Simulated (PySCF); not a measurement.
Basis set benchmark on one molecule

Molecule: pivaloyl fluoride, C5H9FO.

Mapped SMILES: `[CH3:1][C:2]([CH3:3])([CH3:4])[C:5](=[O:6])[F:7]`. Hydrogens are named by the atom that carries them.

Geometry PBE0-D3(BJ)/def2-SVP throughout; GIAO in PySCF, gas phase, one conformer, non-relativistic; equivalent atoms averaged; functional PBE0.

Reference values (measured; solution; E. Pretsch, P. Bühlmann, M. Badertscher, Structure Determination of Organic Compounds, 4th ed., Springer 2009): δ(F7) = 22.0 ppm vs CFCl3. Computed shifts are taken against CFCl3, calculated as an isolated molecule at each level.

How do the basis sets pcSseg-0, cc-pVDZ, def2-SVP, aug-cc-pVDZ, def2-TZVP perform against the reference? Times are CPU seconds on 1 thread of an Arm Neoverse V1, shared host.

Answers


```
  basis set  functions    F7  abs. error F  core-s
   pcSseg-0         81  28.4           6.4     7.1
    cc-pVDZ        143  24.2           2.2      15
   def2-SVP        143  33.2          11.2      14
aug-cc-pVDZ        242  20.0           2.0      33
  def2-TZVP        271  25.0           3.0      40
```

For $^{19}$F the closest is aug-cc-pVDZ (2.0 ppm, with cc-pVDZ practically level) and the furthest def2-SVP (11.2 ppm). Where a smaller basis beats a larger one, errors probably cancel. One molecule is a small sample, and vibrational and solvent effects are absent from the calculation.

A small basis that lands close on one nucleus may do so by chance; judge by the trend and by all nuclei.
